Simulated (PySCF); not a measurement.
Choosing a molecule for a target property.

Species are written as SMILES; each is one conformer at its optimised geometry, gas phase, non-relativistic unless stated. Electronic properties by PySCF.

The conformers computed, where there is a choice (atom-mapped SMILES and torsion angles):
- `[CH3:1][C:2](=[C:3]=[S:4])[CH2:5][SiH2:6][C:7]#[N:8]`: C1–C2–C5–Si6 -85°, C2–C5–Si6–C7 175°
- `[CH:1]#[C:2][c:3]1[o:4][n:5][cH:6][c:7]1[C:8](=[O:9])[OH:10]`: C6–C7–C8–O9 180°, H–O10–C8–C7 180°
- `[CH2:1]=[CH:2][CH2:3][OH:4]`: C1–C2–C3–O4 133°, H–O4–C3–C2 -58°
- `[SH:1][SiH2:2][c:3]1[cH:4][cH:5][cH:6][cH:7][n:8]1`: S1–Si2–C3–C4 180°, H–S1–Si2–C3 0°
- `[N:1]#[C:2][CH2:3][C@H:4]1[SiH2:5][CH:6]=[CH:7][S:8]1`: C2–C3–C4–Si5 64°
- `[CH3:1][C:2]#[C:3][CH2:4][CH2:5][O:6][CH2:7][CH3:8]`: C3–C4–C5–O6 177°, C4–C5–O6–C7 169°, C5–O6–C7–C8 70°
- `[CH3:1][S:2][SiH2:3][CH2:4][C:5]#[C:6][C:7]#[N:8]`: C1–S2–Si3–C4 180°, S2–Si3–C4–C5 180°

The conformers of `N#C[Si@@H]1C=CCCS1` aren't listed.

**Question.** Wanted: lowest triplet excitation (Tamm–Dancoff) between 3.4 eV and 3.8 eV (TDA PBE0/def2-SVPD) and electronic spatial extent ⟨r²⟩ about the centre of nuclear charge below 1500 bohr² (PBE0/def2-SVPD), at GFN2-xTB geometries. Which candidate meets both?
A. `[H]/N=C\C#C[C@@H]1CS[SiH2]1`
B. `S[SiH2]C1=CC=CC=N1`
C. `N#CC[C@H]1[SiH2]C=CS1`
D. `CC#CCCOCC`
E. `C(O)C=C`
F. `CC(=C=S)C[SiH2]C#N`
G. `C#Cc1oncc1C(=O)O`

**Answer.** C. Computed values:
| species | lowest triplet excitation (Tamm–Dancoff) | electronic spatial extent ⟨r²⟩ about the centre of nuclear charge |
| --- | --- | --- |
| CC(=C=S)C[SiH2]C#N | 1.84 eV | 2044 bohr² |
| C#Cc1oncc1C(=O)O | 3.24 eV | 1316 bohr² |
| N#CC[C@H]1[SiH2]C=CS1 | 3.52 eV | 1396 bohr² |
| [H]/N=C\C#C[C@@H]1CS[SiH2]1 | 3.63 eV | 1960 bohr² |
| S[SiH2]C1=CC=CC=N1 | 4.01 eV | 1538 bohr² |
| C(O)C=C | 4.44 eV | 331 bohr² |
| CC#CCCOCC | 5.49 eV | 1896 bohr² |

**Question.** Wanted: lowest singlet excitation below 3 eV (TDDFT PBE0/def2-SVPD) and static isotropic polarisability above 70 au (PBE0/def2-SVPD), at GFN2-xTB geometries. Which candidate meets both?
A. `C=CCO`
B. `C#Cc1oncc1C(=O)O`
C. `N#C[Si@@H]1C=CCCS1`
D. `CC(=C=S)C[SiH2]C#N`

**Answer.** D. Computed values:
```csv
species,lowest singlet excitation,static isotropic polarisability
CC(=C=S)C[SiH2]C#N,2.22 eV,115.4 au
C#Cc1oncc1C(=O)O,4.69 eV,86.9 au
N#C[Si@@H]1C=CCCS1,5.03 eV,102.6 au
C=CCO,6.56 eV,43.7 au
```

**Question.** Wanted: HOMO energy between -7.5 eV and -6.7 eV (PBE0/def2-SVPD) and dipole moment above 1.6 D (PBE0/def2-SVPD), at GFN2-xTB geometries. Which candidate meets both?
A. `C#Cc1oncc1C(=O)O`
B. `CC#CCCOCC`
C. `c1ccc([SiH2]S)nc1`
D. `C(=S)=C(C[SiH2]C#N)C`

**Answer.** C. Computed values:
```csv
species,HOMO energy,dipole moment
C#Cc1oncc1C(=O)O,-7.80 eV,1.84 D
CC#CCCOCC,-7.20 eV,1.33 D
c1ccc([SiH2]S)nc1,-6.99 eV,4.31 D
C(=S)=C(C[SiH2]C#N)C,-6.37 eV,3.41 D
```

**Question.** Wanted: smallest rotational constant above 0.56 GHz (GFN2-xTB) and HOMO–LUMO gap below 5.8 eV (PBE0/def2-SVPD), at GFN2-xTB geometries. Which candidate meets both?
A. `C#CC1=C(C(=O)O)C=NO1`
B. `CS[SiH2]CC#CC#N`
C. `C=CCO`
D. `CC#CCCOCC`
E. `CC(=C=S)C[SiH2]C#N`

**Answer.** A. Computed values:
```csv
species,smallest rotational constant,HOMO–LUMO gap
CS[SiH2]CC#CC#N,0.397 GHz,6.08 eV
CC(=C=S)C[SiH2]C#N,0.517 GHz,3.97 eV
CC#CCCOCC,0.601 GHz,7.90 eV
C#CC1=C(C(=O)O)C=NO1,0.797 GHz,5.51 eV
C=CCO,4.137 GHz,7.64 eV
```

Time and hardware: 9 timed runs behind this (TDDFT PBE0/def2-SVPD; inputs of 10 to 20 atoms) took 8.6 s to 1.7 min of wall time each (median 84 s), on one thread of various Arm Neoverse processors. The hosts were shared with other jobs, which can slow a run.
